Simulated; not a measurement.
`Cl[SiH2]C[SiH2]Cl` + `S[SiH2]Cl` → `Cl[SiH2]S[SiH2]Cl` + `C[SiH2]Cl`  (ligand exchange at the Si–C bond)

Program: an electronic-structure code. Geometries: PBE0-D4/def2-TZVP. ΔE: electronic, gas phase. CBS: MP2 limit from def2 TZ/QZ plus the TZ coupled-cluster correction, frozen cores. DFT in def2-TZVPP. B3LYP here is the variant with VWN-RPA as its local correlation; programs differ in this. Each species was taken in one conformer, which may not be the lowest.

| level | ΔE (kcal/mol) |
| --- | --- |
| r2SCAN-D4 | -14.6 |
| B3LYP-D4 | -14.7 |
| PBE | -13.8 |
| r2SCAN | -14.4 |
| B3LYP | -13.0 |
| HF/def2-TZVPP | -12.7 |
| MP2/def2-QZVPP | -15.0 |
| SCS-MP2/def2-QZVPP | -14.2 |

Q: What does CCSD(T)/CBS give? (Estimate.)

A: the program gave: -14.1 kcal/mol. The listed levels differ from it by -0.5, -0.6, 0.3, -0.3, 1.1, 1.4, -0.9, -0.1 kcal/mol.

Largest T1 diagnostic among the species: 0.010.

The D4 term adds −1.7 kcal/mol with B3LYP and −0.9 kcal/mol with PBE0; it sums over pairs of atoms, weighted by their polarisabilities, and B3LYP, whose exchange is more repulsive, gets the larger term.

CCSD(T)/CBS has its own doubt, a few kJ/mol and more with outer-core shells, so smaller differences from it don't rank the levels.

Wall times of runs on species here (6 to 11 atoms): PBE0-D4/def2-TZVPP single point (4 runs), 1.9 to 13 s each on 2 threads; PBE0-D4/def2-TZVP vibrational analysis (3 runs), 44 to 90 s each on 2 threads, plus one NVIDIA H100 GPU for one of the runs. The processor was AMD EPYC 7R13 (where recorded). Some hosts and some GPUs were shared, and the program was a development build.
